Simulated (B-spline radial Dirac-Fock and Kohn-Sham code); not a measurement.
**Atomic neptunium: differential elastic cross section for electrons at 2.9 keV**

Model: relativistic (Dirac) partial waves in the static field of the Dirac-Fock atom with Furness-McCarthy exchange, without polarisation or absorption potentials. Program: a radial atomic solver.

```
θ (°)  dσ/dΩ (a₀²/sr)  Sherman function
    5            70.4             0.000
   10            10.7             0.002
   15            3.32             0.005
   20            1.49             0.003
   25           0.807            -0.011
   30           0.487            -0.029
   35           0.319            -0.038
   40           0.227            -0.024
   45           0.172             0.015
   50           0.135             0.067
   55           0.106             0.113
   60          0.0830             0.135
   65          0.0637             0.115
   70          0.0487             0.039
   75          0.0387            -0.095
   80          0.0342            -0.231
   85          0.0350            -0.284
   90          0.0402            -0.235
   95          0.0475            -0.141
  100          0.0541            -0.044
  105          0.0573             0.043
  110          0.0550             0.123
  115          0.0464             0.207
  120          0.0331             0.312
  125          0.0183             0.471
  130         0.00726             0.649
  135         0.00572            -0.146
  140          0.0189            -0.379
  145          0.0500            -0.265
  150          0.0992            -0.183
  155           0.163            -0.129
  160           0.235            -0.091
  165           0.307            -0.062
  170           0.367            -0.039
  175           0.407            -0.019
```

The total elastic cross section is 8.94 a₀², the first transport cross section 0.981 a₀² and the second, weighted with (3/2) sin²θ, 1.03 a₀². The mean deflection is ⟨1 − cos θ⟩ = 0.110, and 4.6 % of the collisions scatter beyond 90°.

On this grid of angles the cross section has minima near 80°, 135°.

Phase shifts modulo π (rad) for κ = −1 to −5: 0.630, -1.482, -0.131, 1.419, 0.170.

Values without a named source are computed, but for edge energies of neutral atoms, which are taken from tables.
